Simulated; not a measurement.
Reactions of BFH₆OSi₂ (`B[Si](O)(F)[SiH3]`).

Computed with an electronic-structure code on PBE0-D4/def2-TZVP structures; ΔE is electronic, products minus reactants. CBS: MP2 limit from def2 TZ/QZ plus the TZ coupled-cluster correction, frozen cores. This one scheme is used for every species, atoms too. Open shells (•) are unrestricted, without spin–orbit coupling. Spin–orbit coupling would lower the free atoms: a little for B, F, O, Si. For Se outer-core shells are correlated without core-valence functions, so the limit isn't a true one: a few kJ/mol of doubt a bond, and 10 to 20 or more in all where bonds break to atoms. Scalar relativity is left out up to krypton. One conformer a species, not always the lowest.

Task: Order these by ΔE at CCSD(T)/CBS, lowest first. (Best estimate.)
A. `B[Si](O)(F)[SiH3]` + H₂O → `B[Si](O)(O)F` + SiH₄
B. `B[Si](O)(F)[SiH3]` → B• + F• + 6 H• + O• + 2 Si•
C. `B[Si](O)(F)[SiH3]` + `N[SiH2][SeH]` → `[SiH3]N[SiH2][SeH]` + `B[SiH](O)F`
D. `B[Si](O)(F)[SiH3]` + CH₄ → `C[Si](O)(F)[SiH3]` + BH₃
E. `B[Si](O)(F)[SiH3]` + `C[SiH2]N[SiH3]` → `BN([SiH3])[SiH2]C` + `O[SiH](F)[SiH3]`
F. `B[Si](O)(F)[SiH3]` + H–F → `O[Si](F)(F)[SiH3]` + BH₃
G. `B[Si](O)(F)[SiH3]` → `OB(F)[SiH2][SiH3]`

Result: F (-1.93 eV), E (-1.65 eV), A (-1.36 eV), G (-0.79 eV), C (-0.65 eV), D (-0.29 eV), B (+38.94 eV).

Largest T1 diagnostic: 0.014, for `OB(F)[SiH2][SiH3]`.

Wall times of runs on species here: PBE0-D4/def2-TZVP vibrational analysis (13 runs), 0.8 s to 5 min each. They ran on 2 to 4 threads of various AMD EPYC, Arm Neoverse and Intel Xeon processors (where recorded), plus one NVIDIA H100 GPU for 2 of the runs. Some shared hosts and GPUs; development build.
